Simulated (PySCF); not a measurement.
**Identify the compound**

Molecular formula: C7H7NO. Simulated spectra:

¹H NMR (600 MHz, computed): δ 8.19 (d, 1H), 7.11 (m, 1H), 6.91 (m, 1H), 6.27 (br, 1H), 5.56 (d, 1H), 4.82 (m, 1H), 3.94 (m, 1H).

¹³C{¹H} NMR (computed): δ 158.2 (CH), 156.9 (C), 155.3 (CH), 154.1 (CH), 117.8 (CH), 55.8 (CH), 48.6 (CH).

Theoretical values (PySCF 2.14): GIAO PBE0/pcSseg-1 shieldings, GFN2-xTB structure. Non-relativistic Hamiltonian, in vacuum, single conformer.

References, each an isolated molecule treated in the same way: ¹H (σ = 31.72 ppm) and ¹³C (σ = 186.93 ppm) against TMS.

Question: Choose the structure that fits.
A. C=N/C(C=O)=C/C#CC
B. O=CNC1=C[C@@H]2C=C[C@H]12
C. C=Cc1cnccc1O
D. [H]/N=C\c1cccc(O)c1
E. CC(=O)c1ccccn1

Answer: B. 

1. The formula gives 5 degrees of unsaturation (2 rings in the answer).
2. 7 carbon signals for 7 carbons: no two carbons are equivalent.
3. Carbon types of the structure: 1 × C, 6 × CH, leaving 1 H on heteroatoms.
4. δC 158.2: amide carbonyl carbon; lone-pair donation from the attached heteroatom keeps it upfield of a ketone carbonyl.
5. δC 156.9: alkene carbon bearing nitrogen; an sp2 carbon further deshielded by the attached heteroatom.
6. δC 155.3, 154.1: alkene CH; as expected for a trigonal carbon in a double bond.
7. δC 117.8: β carbon of an enol-ether or enamine type C=C.
8. δH 6.27: hydrogen on an amide-type nitrogen; exchangeable; this is the value without hydrogen bonding to other molecules.

The others: C=N/C(C=O)=C/C#CC would give 5 signals for carbon-bound and other non-exchanging H, not 6; C=Cc1cnccc1O has carbons computed at 166.7, 157.3, 153.8, 133.4, 125.8, 123.8, 115.0, with a different DEPT pattern; [H]/N=C\c1cccc(O)c1 would give 5 signals for carbon-bound and other non-exchanging H, not 6; CC(=O)c1ccccn1 would give 5 signals for carbon-bound and other non-exchanging H, not 6.

The OH or NH signal is concentration- and solvent-dependent in practice; the value given is the gas-phase one. Amide-type NH protons are broadened by 14N but still split neighbouring CH signals. Shifts are as computed. Against solution values, carbons near 30 ppm lie about +3 ppm off and those near 130 ppm about +5 ppm. Of 1211 compounds with measured shifts, 218 miss one by over three times the rms of a fit or turn the order of signals round; such compounds aren't used in these exercises. The C=O carbon of an acid or of an amide with N–H lies up to 10 ppm further downfield in solution, through hydrogen bonding that the calculation lacks. No couplings were computed; multiplicities are counted from neighbouring protons, with m where these are inequivalent, close in shift, in a saturated or five-membered ring or joined by F or P, and br s for small geminal =CH2 splittings.

Run times: 5 timed runs behind this (PBE0/pcSseg-1 NMR shielding; inputs of 16 atoms) needed 30 s to 2.1 min of wall time each (median 40 s), on one thread of Arm Neoverse V1 or Intel Xeon at 2.5 GHz (where recorded). Some hosts were shared with other jobs.
